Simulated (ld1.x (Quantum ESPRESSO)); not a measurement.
## Which change was made? (Po, TM)

```
Element                 : polonium (Po)
Generator               : ld1.x (Quantum ESPRESSO) 7.5
Type                    : norm-conserving Troullier–Martins (Kleinman–Bylander form)
Functional              : PBEsol
Relativity              : scalar-relativistic
Frozen core             : [Xe] 4f14 5d10
Valence charge          : 6
Reference configuration : 6s2 6p4
Partial waves           : 6p (bound): rc 1.90 bohr; 6d channel at 0.1 Ry: rc 1.80 bohr; 6s (bound): rc 1.45 bohr
Local potential         : the s channel
Core correction         : none
```

Cutoffs, loose and tight: the cutoffs (Ry, on a coarse ladder) from which the occupation-weighted sum of valence levels, in a spherical-Bessel basis at the reference potential, stays within 10 and 1 mRy of its value at 400 Ry. They do not see the model core or the augmentation charge, which bear on the density cutoff. Test errors are all-electron minus pseudo excitation energies from the reference, over the configurations 6s2 6p3; 6s2 6p2; 6s2 6p1; 6s1 6p4; 6s2 6p0; 6s1 6p5; 6s0 6p6; variants that change the core or the reference have their own tests.

The base gives: outcome: generated; cutoff, loose: 60 Ry; cutoff, tight: 160 Ry; bound ghosts: d; largest test error (meV): +75.

Problem. After one change the result is: outcome: generated; cutoff, loose: 60 Ry; cutoff, tight: 160 Ry; bound ghosts: d; largest test error (meV): +246. Which change was it?
A. core [Kr] 4d10 4f14 5s2, valence charge 22; reference 5p6 5d10 6s2 6p4; waves now 5p (bound): rc 1.20 bohr; 5d (bound): rc 1.25 bohr; 5f channel at -0.05 Ry: rc 1.45 bohr; 6s (bound): rc 1.35 bohr
B. reference 6s1 6p5
C. type PAW; waves now 6s (bound): rcut 1.25, rcutus 1.45 bohr; 6s channel at 2.5 Ry: rcut 1.25, rcutus 1.45 bohr; 6p (bound): rcut 1.65, rcutus 1.90 bohr; 6p channel at 0.45 Ry: rcut 1.65, rcutus 1.90 bohr; 6d channel at 0.1 Ry: rc 1.80 bohr; local potential the d channel; core correction a·sin(br)/r model core, default radius (ld1.x builds one for every PAW set, though the input has nlcc=.false.); augmentation PSQ, inside the norm-conserving radii
D. local potential the p channel
E. functional PBE

Solution. D. The others give: reference 6s1 6p5 → outcome: generated; cutoff, loose: 50 Ry; cutoff, tight: 120 Ry; bound ghosts: d; largest test error (meV): +37 | core [Kr] 4d10 4f14 5s2, valence charge 22; reference 5p6 5d10 6s2 6p4; waves now 5p (bound): rc 1.20 bohr; 5d (bound): rc 1.25 bohr; 5f channel at -0.05 Ry: rc 1.45 bohr; 6s (bound): rc 1.35 bohr → outcome: generated, misses its reference levels by 1.25 eV; cutoff, loose: 160 Ry; cutoff, tight: 230 Ry; bound ghosts: none; largest test error (meV): +7108 | type PAW; waves now 6s (bound): rcut 1.25, rcutus 1.45 bohr; 6s channel at 2.5 Ry: rcut 1.25, rcutus 1.45 bohr; 6p (bound): rcut 1.65, rcutus 1.90 bohr; 6p channel at 0.45 Ry: rcut 1.65, rcutus 1.90 bohr; 6d channel at 0.1 Ry: rc 1.80 bohr; local potential the d channel; core correction a·sin(br)/r model core, default radius (ld1.x builds one for every PAW set, though the input has nlcc=.false.); augmentation PSQ, inside the norm-conserving radii → outcome: failed: new_paw_hamiltonian: negative rho | functional PBE → outcome: generated; cutoff, loose: 60 Ry; cutoff, tight: 160 Ry; bound ghosts: d; largest test error (meV): +126.

Time and hardware: 6 timed runs behind this (1 unconverged or failed) lasted 0.16 to 4.9 s of wall time each (median 2.8 s), on one thread (processor not recorded).
